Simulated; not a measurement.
The gradient vanishes at this geometry of Se2Cl2 (point group C2h).

```xyz
4

Se     0.0000     0.4101    -1.0276
Se     0.0000    -0.4101     1.0276
Cl     0.0000    -0.2523    -3.2053
Cl     0.0000     0.2523     3.2053
```
Charge 0, spin multiplicity 1.

Problem. Is this stationary point a minimum or a saddle point for PBE0-D3(BJ)/def2-TZVP, restricted as run? Give the evidence from the Hessian.

Solution. First-order saddle, 139i cm⁻¹. Modes (cm⁻¹): 139i, 25, 150, 295, 314, 333. The lowest imaginary mode moves mainly Cl4, Cl3. Stepping along it and relaxing lowers the energy by 40.1 kcal/mol: the network is kept, and the end is a twisted (dihedral 87°) chain Cl–Se–Se–Cl, SMILES Cl[Se][Se]Cl (that point against this one: Cl–Se 2.19 against 2.28 Å; sorted bond angles differing by up to 35°; Cl–Se–Se–Cl torsions 87° against 180°), and the point group is then C2 (minimum). The finite-difference Hessian keeps the D3 coordination weights fixed.
